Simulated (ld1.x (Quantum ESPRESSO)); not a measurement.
## LDA (PZ) PAW dataset for V, scalar-relativistic all-electron reference.

ld1.x (Quantum ESPRESSO) 7.5 input, shortened:

```
&input
   title='V', zed=23., rel=1, dft='PZ', iswitch=3,
   config='[Ar] 3d2 4s0 4p0'
 /
 &inputp
   pseudotype=3, lpaw=.true., tm=.true., lloc=-1, rcloc=2.05,
   nlcc=.true., new_core_ps=.true.,
   which_augfun='BG', rmatch_augfun=1.00
 /
6
3S  1  0   2.00   0.00  1.45  1.65  0.0
4S  2  0   0.00   0.00  1.45  1.65  0.0
3P  2  1   6.00   0.00  1.35  1.80  0.0
4P  3  1   0.00   0.00  1.35  1.80  0.0
3D  3  2   2.00   0.00  2.25  2.40  0.0
3D  3  2   0.00  -0.45  2.25  2.40  0.0
 &test
   configts(1)='3s2 3p6 3d2 4s0 4p0'
 /
```

All-electron outer shells of the reference configuration (LDA (PZ), scalar-relativistic, ld1.x):

```json
{"shell": "2p", "level (eV)": "-537.84", "outermost node (bohr)": "–", "outermost maximum (bohr)": "0.21"}
{"shell": "3s", "level (eV)": "-103.44", "outermost node (bohr)": "0.38", "outermost maximum (bohr)": "0.82"}
{"shell": "3p", "level (eV)": "-77.27", "outermost node (bohr)": "0.35", "outermost maximum (bohr)": "0.84"}
{"shell": "3d", "level (eV)": "-37.21", "outermost node (bohr)": "–", "outermost maximum (bohr)": "0.85"}
{"shell": "4s", "level (eV)": "-27.68", "outermost node (bohr)": "1.13", "outermost maximum (bohr)": "2.26"}
{"shell": "4p", "level (eV)": "-21.66", "outermost node (bohr)": "1.22", "outermost maximum (bohr)": "2.56"}
```

What the tests gave:

```json
{
 "Cutoffs needed": "25 Ry and 45 Ry (the cutoffs (Ry, on a coarse ladder) from which the occupation-weighted sum of valence levels, in a spherical-Bessel basis at the reference potential, stays within 10 and 1 mRy of its value at 400 Ry) The cutoffs count occupied waves only; the empty 4p level needs 40 Ry at the loose tolerance.",
 "Ghost test": "no extra level below or beside the all-electron valence levels (s, p, d, f tested) (spherical-Bessel basis up to 400 Ry, 20 bohr box)",
 "Configuration tests": "test run stopped at test 3 of 9 (negative rho)",
 "Lowest eigenvalue of the overlap operator": "0.12 (p channel)"
}
```

Generation and tests took about 2 s on one core of a shared server CPU.
